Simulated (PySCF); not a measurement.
lithium fluoride (FLi), singlet, geometry from GFN2-xTB (such geometries of metal compounds can be far from the true shape), atoms displaced at random by about 0.08 Å a coordinate.

Here is a job for PySCF.
```python
from pyscf import gto, scf

mol = gto.M(
    atom='''
Li    0.013690    0.078529   -1.157321
F    -0.090965   -0.088218    0.487156
''',
    basis='def2-tzvp',
    charge=0,
    spin=0,
    verbose=4,
)

mf = scf.RHF(mol)
mf.kernel()
g = mf.nuc_grad_method()
grad = g.kernel()
```

Problem. What does this run give for the number of basis functions, total energy, HOMO energy, dipole moment, Mulliken (on the basis functions themselves) charges in atom order?

Solution. 
```yaml
number_of_basis_functions: 45
total_energy: -106.9814 Eh
HOMO energy: -12.54 eV
dipole_moment: 6.96 D
Mulliken (on the basis functions themselves) charges in atom order: Li1 0.85, F2 -0.85
```
